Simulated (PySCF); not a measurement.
CHO2, doublet, at a GFN2-xTB geometry; MN15/aug-cc-pVDZ (PySCF).

Starting point, a job that works:

PySCF was given this input:
```python
from pyscf import gto, scf, dft

mol = gto.Mole()
mol.atom = '''
O 
C  1 1.198446
O  2 1.198446 1 145.716867
H  2 1.210440 3 107.141567 1 179.999999
'''
mol.basis = 'aug-cc-pvdz'
mol.spin = 1
mol.verbose = 4
mol.build()

mf = dft.UKS(mol)
mf.xc = 'mn15'
mf.kernel()
mf.analyze()
```

It converges to -188.90747 Eh.

Edit:
```diff
 mol.basis = 'aug-cc-pvdz'
-mol.spin = 1
 mol.build()
```

Question: What happens when this is run?

Answer: spin was left out for an open shell. The program stops before any SCF cycle: `RuntimeError: Electron number 23 and spin 0 are not consistent`.

Edit:
```diff
 mf = dft.UKS(mol)
-mf.xc = 'mn15'
+mf.xc = 'mn5'
 mf.kernel()
```

Question: What does the program do after this edit?

Answer: The functional is misspelt as mn5. The program stops before any SCF cycle: `KeyError: "LibXCFunctional: name 'MN5' not found."`.

Edit:
```diff
 mf.xc = 'mn15'
+mf.disp = 'd3-bj'
 mf.kernel()
```

Question: What happens when this is run?

Answer: The dispersion key is misspelt. The program stops before any SCF cycle: `ValueError: Unknown dispersion version d3-bj.`.

Edit:
```diff
 C  1 1.198446
-O  2 1.198446 1 145.716867
+O  4 1.198446 1 145.716867
 H  2 1.210440 3 107.141567 1 179.999999
```

Question: What happens when this is run?

Answer: Row 3 of the Z-matrix refers to an atom that comes later. The program stops before any SCF cycle: `IndexError: list index out of range`.
